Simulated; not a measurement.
A made-up structure of C2H5BO, singlet:

| atom | x (Å) | y (Å) | z (Å) |
| --- | --- | --- | --- |
| B1 | -0.9303 | 1.2782 | -0.5095 |
| C2 | -0.3082 | 0.5776 | 0.5056 |
| C3 | 0.6641 | -0.5494 | 0.3385 |
| O4 | 0.6696 | -1.0734 | -0.9749 |
| H5 | -1.4872 | 1.8869 | -1.3462 |
| H6 | -0.5512 | 0.8698 | 1.5287 |
| H7 | 1.3469 | -1.2715 | -1.6404 |
| H8 | 0.4587 | -1.3391 | 1.0751 |
| H9 | -0.2031 | -1.4432 | -1.1383 |

It is relaxed with PBE-D4/def2-SVP and then PBE0-D4/def2-TZVP. Atoms count as bonded within 1.22 times the sum of their covalent radii (H–H: 0.88 Å). The end point is not checked to be a true minimum.

**Question.** Does its bonding change? (A judgement: the text doesn't fix the answer.)

**Answer.** By the calculation: Yes. Formed: B1–H9; broken: O4–H9.

Where it ends: The first stage lowers the energy by 5.82 eV in 19 steps. It ends as C₂H₅BO ([BH2][CH][CH][OH]):
B1  (-0.820, 0.711, -0.951)
C2  (-0.224, 0.301, 0.369)
C3  (0.609, -0.763, 0.493)
O4  (1.006, -1.565, -0.483)
H5  (-1.554, 1.648, -1.059)
H6  (-0.428, 0.833, 1.292)
H7  (0.594, -1.256, -1.306)
H8  (1.045, -1.067, 1.442)
H9  (-0.570, 0.093, -1.959)
(Å)

Labels in which every atom is bracketed show which atoms are joined, not bond orders.

For scale, one of the runs: PBE0-D4/def2-TZVP relaxation, 154 basis functions, launched by `dft run in.yaml --threads 2 --pin off --events-out ev --progress --plain --max-ram 4352MiB`. Hardware: 2 CPU threads of an Arm Neoverse V1, shared host. Wall time about 19 s.
